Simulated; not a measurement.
Values are calculated unless marked as measured or tabulated.
How relativity changes the ionisation of the actinium ion Ac2+ ([Rn] 7s1) to Ac3+ ([Rn]). Spin-unpolarised spherical Kohn-Sham, BLYP, point nucleus unless stated (finite: rms radius 5.6697 fm), a radial shooting solver on a logarithmic mesh with Libxc functionals. A level marked "c x" has the speed of light scaled by that factor.

\begin{tabular}{lrrrrr}
level & E(Ac2+) (hartree) & E(Ac3+) (hartree) & IE (eV) & HOMO & <r> HOMO (bohr) \\ \hline
non-rel. & -23726.4093 & -23725.8203 & 16.027 & 7s & 4.044 \\
scalar-rel. & -25704.4680 & -25703.8197 & 17.640 & 7s & 3.700 \\
scalar-rel., finite nucleus & -25692.0545 & -25691.4066 & 17.629 & 7s & 3.702 \\
Dirac & -25786.7070 & -25786.0600 & 17.605 & 7s1/2 & 3.708 \\
Dirac, finite nucleus & -25774.0777 & -25773.4311 & 17.594 & 7s1/2 & 3.710 \\
Dirac, c x 1.25 & -24924.0960 & -24923.4740 & 16.924 & 7s1/2 & 3.844 \\
Dirac, c x 1.5 & -24520.6848 & -24520.0742 & 16.615 & 7s1/2 & 3.910 \\
Dirac, c x 3 & -23911.3805 & -23910.7866 & 16.162 & 7s1/2 & 4.012 \\
\end{tabular}

NIST Atomic Spectra Database: 17.44 eV (semi-empirical). The relativistic part of the total energy of Ac2+ is -2048 hartree (Dirac, finite nucleus), 8.6 % of the non-relativistic value. Spin polarisation and multiplet splitting of open shells are left out at every level.

Beside tabulated values, note that relativity, absent from the non-relativistic runs, is large for the heavy elements, and spin-unpolarised runs miss the spin-polarisation part of the exchange energy of open shells, and scalar-relativistic runs lack spin-orbit coupling.

Time and hardware: 16 timed runs behind this took 0.11 to 0.2 s of wall time each (median 0.16 s), on one thread (processor not recorded).
